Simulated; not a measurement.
A set of 12 reactions (atomization), with CCSD(T)/CBS values in kJ/mol:

```json
{"reaction": "`O[SiH2]SS` → 4 H• + O• + 2 S• + Si•", "ΔE": "2551.3"}
{"reaction": "`C=CBBr` → B• + Br• + 2 C• + 4 H•", "ΔE": "3098.8"}
{"reaction": "`O=C(CC(=O)C(F)(F)F)c1ccccc1` → 10 C• + 3 F• + 7 H• + 2 O•", "ΔE": "10533.4"}
{"reaction": "`O[SiH2]/C(O)=C/S` → 2 C• + 6 H• + 2 O• + S• + Si•", "ΔE": "4519.3"}
{"reaction": "`N[SiH]1[O][SnH2]1` → 5 H• + N• + O• + Si• + Sn•", "ΔE": "2839.2"}
{"reaction": "`N#COCF` → 2 C• + F• + 2 H• + N• + O•", "ΔE": "2940.0"}
{"reaction": "`CC(C)[O][Al]([Cl])[CH](C)C` → Al• + 6 C• + Cl• + 14 H• + O•", "ΔE": "9058.6"}
{"reaction": "`NC(S)C[SiH3]` → 2 C• + 9 H• + N• + S• + Si•", "ΔE": "4801.0"}
{"reaction": "`CC(O)=S` → 2 C• + 4 H• + O• + S•", "ΔE": "3113.3"}
{"reaction": "`FB1C=NC1` → B• + 2 C• + F• + 3 H• + N•", "ΔE": "3417.9"}
{"reaction": "`N[SiH2]C[Si](N)(F)F` → C• + 2 F• + 8 H• + 2 N• + 2 Si•", "ΔE": "5715.3"}
{"reaction": "`OB(O)[SiH2]F` → B• + F• + 4 H• + 2 O• + Si•", "ΔE": "3547.8"}
```

Calculated with an electronic-structure code (gas phase, PBE0-D4/def2-TZVP geometries, no zero-point term in ΔE). CCSD(T)/CBS is the MP2 limit (def2-TZVPP, def2-QZVPP) plus CCSD(T) − MP2 in def2-TZVPP, frozen cores. Small cases extrapolate CCSD(T) itself. DFT in def2-TZVPP. B3LYP here is the variant with VWN-RPA as its local correlation; programs differ in this. Open shells (•) are unrestricted, without spin–orbit coupling. Spin–orbit coupling would lower the free atoms: a little for Al, B, C, Cl, F, O, S, Si; clearly for Br; strongly for Sn. Elements past krypton have def2 core potentials. For Br, Sn outer-core shells are correlated without core-valence functions, so the limit isn't a true one: a few kJ/mol of doubt a bond, and 10 to 20 or more in all where bonds break to atoms. Scalar relativity is left out up to krypton. One conformer a species, not always the lowest. Close contacts that the SMILES don't draw, and that count in the energies: N···B 2.03 Å in `FB1C=NC1`.

**Question.** Give the mean, mean absolute and largest difference (level minus CCSD(T)/CBS, kJ/mol) for: PBE-D4, PBE0-D4, ωB97X-V, ωB97M-V, PBE, r2SCAN, PBE0, B3LYP, HF/def2-TZVPP, CCSD/def2-TZVPP, CCSD(T)/def2-TZVPP, SCS-MP2/def2-QZVPP, HF/CBS(def2), CCSD/CBS(def2). (Best estimate.)

**Answer.** The calculation gave: 
| level | mean | mean absolute | largest |
| --- | --- | --- | --- |
| PBE-D4 | 123.1 | 123.1 | 528.7 |
| PBE0-D4 | 15.8 | 48.6 | 202.3 |
| ωB97X-V | 13.4 | 14.2 | 52.9 |
| ωB97M-V | 18.2 | 21.4 | 74.1 |
| PBE | 95.5 | 97.1 | 461.5 |
| r2SCAN | 10.9 | 26.0 | 116.9 |
| PBE0 | -7.6 | 49.7 | 145.1 |
| B3LYP | -49.4 | 49.6 | -102.4 |
| HF/def2-TZVPP | -1336.1 | 1336.1 | -3047.4 |
| CCSD/def2-TZVPP | -212.8 | 212.8 | -504.9 |
| CCSD(T)/def2-TZVPP | -130.2 | 130.2 | -268.1 |
| SCS-MP2/def2-QZVPP | 23.2 | 23.5 | 87.5 |
| HF/CBS(def2) | -1327.7 | 1327.7 | -3035.6 |
| CCSD/CBS(def2) | -83.3 | 83.3 | -236.7 |

The largest T1 diagnostic in the set is 0.018, for Al• (customary mark 0.045).

CCSD(T)/CBS is a level of theory with its own doubt, and the functionals carry their triple-zeta basis error, so these figures describe this set and don't rank the functionals.

Wall-clock times of runs on species here (7 to 23 atoms): PBE0-D4/def2-TZVPP single point (12 runs), 1.8 to 4.5 s each on 2 to 11 threads, plus one NVIDIA H100 GPU for 4 of the runs; wB97X-V/def2-TZVPP single point (12 runs), 2.4 to 11 s each on 2 to 11 threads, plus one NVIDIA H100 GPU for 4 of the runs; B97M-V/def2-TZVPP single point (8 runs), 3.3 to 12 s each on 2 to 11 threads, plus one NVIDIA H100 GPU for 2 of the runs; MP2/def2-QZVPP single point (11 runs), 4.1 to 30 s each on 2 to 11 threads, plus one NVIDIA H100 GPU for 4 of the runs; PBE0-D4/def2-TZVP relaxation (12 runs), 19 s to 1.7 min each on 2 to 11 threads, plus one NVIDIA H100 GPU for 4 of the runs; PBE0-D4/def2-TZVP vibrational analysis (6 runs), 98 s to 3.6 min each on 2 to 4 threads. They ran on various AMD EPYC, Arm Neoverse and Intel Xeon processors (where recorded). Some hosts and some GPUs were shared, and the program was a development build.
